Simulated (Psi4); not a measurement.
CH3Mg, charge +1, singlet, geometry from GFN2-xTB (such geometries of metal compounds can be far from the true shape), with bond 3-2 at 1.8 times its length.

Psi4 was given this input:
```
memory 2 GB

molecule {
1 1
  Mg   -0.66340694   -0.39668681   -0.52537335
  C     0.81021333    0.48447027    0.64163406
  H     1.71193309   -0.98279307    1.61678492
  H     0.29824984    1.18120060    1.32087899
  H     1.49018477    1.00289557   -0.04958766
}

set basis 6-31g
set stability_analysis check
set scf_type pk

energy('scf')
print_variables()
```

What does this run give for the nuclear repulsion energy, number of basis functions, total energy?


```yaml
nuclear_repulsion_energy: 33.2440 Eh
number_of_basis_functions: 28
total_energy: -238.7720 Eh
```

The total energy is that of the restricted (RHF) solution. The stability check finds it unstable towards UHF (lowest eigenvalue -0.110), so a broken-symmetry solution lies lower; `check` only reports this and doesn't follow it.
